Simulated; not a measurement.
Gas-phase electronic energies from the program, PBE0-D4/def2-TZVP geometries. CBS: MP2 limit from def2 TZ/QZ plus the TZ coupled-cluster correction, frozen cores. This one scheme is used for every species. Functionals use def2-TZVPP. B3LYP here is the variant with VWN-RPA as its local correlation; programs differ in this. Each species was taken in one conformer, which may not be the lowest.

Reaction (hydrogenolysis of a C–O bond): `O[CH]1[CH2][Al]1[Cl]` + H₂ → `[Cl][Al]1[CH2][CH2]1` + H₂O

`O[CH]1[CH2][Al]1[Cl]`:

Cartesian coordinates in Å:
```
O 0.602 0.666 -1.567
C 0.380 -0.222 -0.505
C -1.070 -0.131 0.099
Al 0.297 -0.032 1.405
Cl 0.922 0.226 3.376
H 1.548 0.711 -1.732
H 0.580 -1.264 -0.793
H -1.810 -0.845 -0.255
H -1.448 0.891 -0.029
```

H₂:

```xyz
2

H    -0.328   -0.177   -0.018
H     0.328    0.177    0.018
```

`[Cl][Al]1[CH2][CH2]1`:

Z-matrix (Å, degrees):
```
C
Al 1 1.887
C 1 1.615 2 64.7
H 1 1.089 2 122.7 3 -103.4
H 1 1.089 2 122.8 3 103.4
Cl 2 2.080 1 154.7 3 -180.0
H 3 1.089 1 114.0 2 116.3
H 3 1.089 1 114.1 2 -116.4
```

H₂O:

Z-matrix (Å, degrees):
```
O
H 1 0.960
H 1 0.960 2 105.1
```

| level | ΔE (kJ/mol) | difference from CCSD(T)/CBS |
| --- | --- | --- |
| PBE-D4 | -102.1 | 17.1 |
| r2SCAN-D4 | -108.3 | 10.9 |
| PBE0-D4 | -112.8 | 6.4 |
| B3LYP-D4 | -109.8 | 9.4 |
| ωB97X-V | -112.8 | 6.4 |
| ωB97M-V | -114.5 | 4.7 |
| B2PLYP | -116.4 | 2.8 |
| PBE | -104.8 | 14.4 |
| r2SCAN | -109.1 | 10.1 |
| PBE0 | -115.2 | 4.0 |
| B3LYP | -114.2 | 5.0 |
| HF/def2-TZVPP | -132.6 | -13.4 |
| MP2/def2-TZVPP | -120.0 | -0.8 |
| SCS-MP2/def2-TZVPP | -119.2 | 0.0 |
| CCSD/def2-TZVPP | -122.9 | -3.7 |
| CCSD(T)/def2-TZVPP | -118.0 | 1.2 |
| HF/def2-QZVPP | -132.6 | -13.4 |
| MP2/def2-QZVPP | -120.7 | -1.5 |
| SCS-MP2/def2-QZVPP | -120.2 | -1.0 |
| HF/CBS(def2) | -132.6 | -13.4 |
| MP2/CBS(def2) | -121.2 | -2.0 |
| CCSD/CBS(def2) | -124.2 | -5.0 |
| CCSD(T)/CBS | -119.2 | 0 |

Largest T1 diagnostic among the species: 0.012.

The D4 term adds +4.4 kJ/mol with B3LYP and +2.4 kJ/mol with PBE0; it sums over pairs of atoms, weighted by their polarisabilities, and B3LYP, whose exchange is more repulsive, gets the larger term. In def2-TZVPP, CCSD(T) changes the Hartree–Fock value by +14.6 kJ/mol (the triples alone add +5.0 kJ/mol) and MP2 changes it by +12.7 kJ/mol.

CCSD(T)/CBS has its own doubt, a few kJ/mol and more with outer-core shells, so smaller differences from it don't rank the levels.

Wall-clock times of runs on species here (2 to 9 atoms): B97M-V/def2-TZVPP single point (3 runs), 0.15 to 11 s each on 2 threads; PBE0-D4/def2-TZVP vibrational analysis (3 runs), 0.15 s to 2 min each on 2 threads; PBE0-D4/def2-TZVPP single point (4 runs), 0.05 to 3.2 s each on 2 to 4 threads; wB97X-V/def2-TZVPP single point (4 runs), 0.15 to 8 s each on 2 to 4 threads; PBE0-D4/def2-TZVP relaxation (4 runs), 0.15 to 42 s each on 2 to 4 threads; CCSD(T)/def2-TZVPP single point (4 runs), 0.1 to 95 s each on 2 to 4 threads. They ran on Arm Neoverse V1 or Intel Xeon Platinum 8259CL (where recorded). Some hosts were shared with other jobs. The program was a development build.
